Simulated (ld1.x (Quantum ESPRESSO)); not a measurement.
**Configuration tests for plutonium (ultrasoft)**

Pu (Z = 94), ultrasoft, made with ld1.x (Quantum ESPRESSO) 7.5 (PBEsol, scalar-relativistic). Core [Xe] 4f14, reference 5d10 5f6 6s2 6p6 6d0 7s0 7p0 (charge +2). Waves: 6s (bound): rcut 1.80, rcutus 2.35 bohr; 7s (bound, empty): rcut 1.80, rcutus 2.35 bohr; 6p (bound): rcut 2.55, rcutus 2.90 bohr; 7p (bound, empty): rcut 2.55, rcutus 2.90 bohr; 5d (bound): rcut 1.10, rcutus 1.25 bohr; 6d (bound, empty): rcut 1.10, rcutus 1.25 bohr; 5f (bound): rcut 1.30, rcutus 1.80 bohr; 5f channel at 0.2 Ry: rcut 1.30, rcutus 1.80 bohr. Local part: all-electron potential smoothed inside 1.00 bohr (lloc = -1). Core correction: a·sin(br)/r model core inside 1.05 bohr. Augmentation charge: PSQ, radius 1.15 bohr.

Energies are relative to the spin-unpolarised reference configuration 5d10 5f6 6s2 6p6 6d0 7s0 7p0; without spin polarisation the order of configurations can differ from experiment.

Its overlap operator is not positive definite in a basis up to 400 Ry (lowest eigenvalue p -0.60, d -0.21), so the file is unfit for use: the generalised eigenproblem breaks down once the basis is large enough, and its test numbers describe a broken file.

```csv
valence configuration,charge,ΔE all-electron (eV),error AE − PS (meV)
5d10 5f6 6s2 6p6 6d0 7s2 7p0,0,-18.004,+12
5d10 5f6 6s2 6p6 6d0 7s1 7p0,+1,-11.649,+7.0
5d10 5f5 6s2 6p6 6d0 7s0 7p0,+3,21.688,-236
5d10 5f6 6s2 6p5 6d0 7s2 7p0,+1,8.923,-2205
5d10 5f7 6s2 6p6 6d0 7s0 7p0,+1,-9.630,-109
5d10 5f5 6s2 6p6 6d1 7s1 7p0,+1,-9.219,-190
5d10 5f5 6s2 6p6 6d0 7s2 7p0,+1,-10.809,-52
```

Levels in the configuration 5d10 5f6 6s2 6p6 6d0 7s1 7p0:

```
level  all-electron (eV)  pseudo (eV)
   5d           -112.054     -111.963
   5f             -8.147       -8.125
   6s            -55.299      -55.252
   6p            -28.641      -28.538
   7s             -8.932       -8.930
```

These tests converged, but a pseudo level misses the all-electron one widely, so the file describes the atom poorly there or has found another state: 5d10 5f6 6s2 6p5 6d0 7s2 7p0: 6p by 4.1 eV.

Note: ghost states, extra bound levels that the all-electron valence spectrum of the same l lacks: s at -78.0 eV, f at -33.9 eV (p, d not tested). A true bound ghost makes a file unfit for plane-wave use.

Time and hardware: the calculation behind this took 2.9 s of wall time on one thread (processor not recorded).
